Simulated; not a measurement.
Reactions of `C[Si]1(Cl)CC1`.

Isolated molecules relaxed with PBE0-D4/def2-TZVP; ΔE leaves out vibrations. CBS: MP2 limit from def2 TZ/QZ plus the TZ coupled-cluster correction, frozen cores. This one scheme is used for every species, atoms too. DFT in def2-TZVPP. Open shells (•) are unrestricted, without spin–orbit coupling. Spin–orbit coupling would lower the free atoms: a little for C, Cl, Si. Elements past krypton have def2 core potentials. For Br, Sn outer-core shells are correlated without core-valence functions, so the limit isn't a true one: a few kJ/mol of doubt a bond, and 10 to 20 or more in all where bonds break to atoms. Scalar relativity is left out up to krypton. Each species was taken in one conformer, which may not be the lowest.

```json
{"reaction": "`C[Si]1(Cl)CC1` + `[AlH3]` → `C[Si]1([AlH2])CC1` + HCl", "ωB97X-V (kJ/mol)": "86", "B2PLYP (kJ/mol)": "83", "CCSD/CBS(def2) (kJ/mol)": "84", "PBE-D4 (kJ/mol)": "61", "CCSD(T)/CBS(def2) (kJ/mol)": "79"}
{"reaction": "`C[Si]1(Cl)CC1` + `C[O][Sn][OH]` → `C[O][Sn][O]C` + `Cl[SiH]1CC1`", "ωB97X-V (kJ/mol)": "110", "B2PLYP (kJ/mol)": "110", "CCSD/CBS(def2) (kJ/mol)": "114", "PBE-D4 (kJ/mol)": "111", "CCSD(T)/CBS(def2) (kJ/mol)": "115"}
{"reaction": "`C[Si]1(Cl)CC1` + H₂ → `Cl[SiH]1CC1` + CH₄", "ωB97X-V (kJ/mol)": "-19", "B2PLYP (kJ/mol)": "-24", "CCSD/CBS(def2) (kJ/mol)": "-21", "PBE-D4 (kJ/mol)": "-15", "CCSD(T)/CBS(def2) (kJ/mol)": "-17"}
{"reaction": "`C[Si]1(Cl)CC1` → 3 C• + Cl• + 7 H• + Si•", "ωB97X-V (kJ/mol)": "4566", "B2PLYP (kJ/mol)": "4494", "CCSD/CBS(def2) (kJ/mol)": "4485", "PBE-D4 (kJ/mol)": "4628", "CCSD(T)/CBS(def2) (kJ/mol)": "4547"}
{"reaction": "`C[Si]1(Cl)CC1` → `C[Si@H]1C[C@H]1Cl`", "ωB97X-V (kJ/mol)": "161", "B2PLYP (kJ/mol)": "163", "CCSD/CBS(def2) (kJ/mol)": "165", "PBE-D4 (kJ/mol)": "155", "CCSD(T)/CBS(def2) (kJ/mol)": "163"}
{"reaction": "`C[Si]1(Cl)CC1` + HBr → `Cl[Si]1(Br)CC1` + CH₄", "ωB97X-V (kJ/mol)": "-85", "B2PLYP (kJ/mol)": "-88", "CCSD/CBS(def2) (kJ/mol)": "-88", "PBE-D4 (kJ/mol)": "-86", "CCSD(T)/CBS(def2) (kJ/mol)": "-89"}
{"reaction": "`C[Si]1(Cl)CC1` + `C[O][SnH]([SH])[Cl]` → `C[O][SnH]([Cl])[S]C` + `Cl[SiH]1CC1`", "ωB97X-V (kJ/mol)": "66", "B2PLYP (kJ/mol)": "66", "CCSD/CBS(def2) (kJ/mol)": "66", "PBE-D4 (kJ/mol)": "63", "CCSD(T)/CBS(def2) (kJ/mol)": "65"}
{"reaction": "`C[Si]1(Cl)CC1` + CH₄ → `C[Si]1(C)CC1` + HCl", "ωB97X-V (kJ/mol)": "106", "B2PLYP (kJ/mol)": "108", "CCSD/CBS(def2) (kJ/mol)": "105", "PBE-D4 (kJ/mol)": "104", "CCSD(T)/CBS(def2) (kJ/mol)": "105"}
{"reaction": "`C[Si]1(Cl)CC1` → `Cl[SiH]1CC1` + `[CH2]` (triplet)", "ωB97X-V (kJ/mol)": "496", "B2PLYP (kJ/mol)": "476", "CCSD/CBS(def2) (kJ/mol)": "475", "PBE-D4 (kJ/mol)": "492", "CCSD(T)/CBS(def2) (kJ/mol)": "486"}
```

Largest T1 diagnostic: 0.017, for `C[O][Sn][OH]`.

Wall times of runs on species here (2 to 15 atoms): PBE-D4/def2-TZVPP single point (16 runs), 0.1 to 3.8 s each on 2 to 4 threads, plus one NVIDIA H100 GPU for one of the runs; PBE0-D4/def2-TZVPP single point (16 runs), 0.05 to 4.6 s each on 2 to 4 threads, plus one NVIDIA H100 GPU for one of the runs; wB97X-V/def2-TZVPP single point (16 runs), 0.15 to 12 s each on 2 to 4 threads, plus one NVIDIA H100 GPU for one of the runs; PBE0-D4/def2-TZVP relaxation (16 runs), 0.15 to 95 s each on 2 to 4 threads, plus one NVIDIA H100 GPU for one of the runs; CCSD(T)/def2-TZVPP single point (16 runs), 0.1 s to 16 min each on 2 to 4 threads, plus one NVIDIA H100 GPU for 2 of the runs; PBE0-D4/def2-TZVP vibrational analysis (12 runs), 0.15 s to 5.1 min each on 2 to 4 threads. They ran on various AMD EPYC and Arm Neoverse processors (where recorded). Some hosts and some GPUs were shared, and the program was a development build.
